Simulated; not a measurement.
Species: the holmium ion Ho10+. Configuration: [Kr] 4d10 4f9 5s2.

Calculated with a radial shooting solver on a logarithmic mesh with Libxc functionals: scalar-relativistic Kohn-Sham, BLYP, spin-polarised, spherical densities, finite nucleus; open shells are filled with parallel spins first (spin-orbit coupling, left out, can overturn this in heavy ions); Fermi nuclear charge, rms radius 5.2022 fm.

Energy parts (hartree):
total: -12586.8851
kinetic: 13612.7009
electron-nucleus: -30482.2455
Hartree: 4548.1090
exchange-correlation: -265.4495

Orbitals (lengths in bohr, moments of r in powers of bohr):
orbital  occ.  eigenvalue (hartree)      <r>  <1/r>
1s down     1             -2045.810  0.02074  76.04
1s up       1             -2045.810  0.02074  76.04
2s up       1             -347.4974  0.08809  17.69
2s down     1             -347.4954  0.08809  17.69
2p up       3             -308.6381  0.07805  16.39
2p down     3             -308.6368  0.07805  16.39
3s up       1             -82.52969   0.2299  6.514
3s down     1             -82.44029   0.2298  6.520
3p up       3             -70.65040   0.2289  6.097
3p down     3             -70.56136   0.2287  6.102
3d up       5             -55.55628   0.2079  5.782
3d down     5             -55.48815   0.2077  5.787
4s up       1             -21.35907   0.5173  2.759
4s down     1             -21.16810   0.5175  2.757
4p up       3             -17.43315   0.5472  2.532
4p down     3             -17.24588   0.5476  2.529
4d up       5             -12.11867   0.5882  2.248
4d down     5             -11.93547   0.5892  2.244
5s up       1              -7.40919    1.134  1.184
5s down     1              -7.30395    1.142  1.174
4f up       7              -6.23085   0.6856  1.805
4f down     2              -6.05475   0.6930  1.793

The highest occupied level is 4f down at -164.76 eV. Spin moment in Bohr magnetons: 5. The spin density at the nucleus is -2.03 e/bohr^3 (1s 0.10, 2s -1.23, 3s -17.02, 4s 4.76, 5s 11.35).

Cost: the run behind this took 0.24 s (wall time) on one thread (processor not recorded).
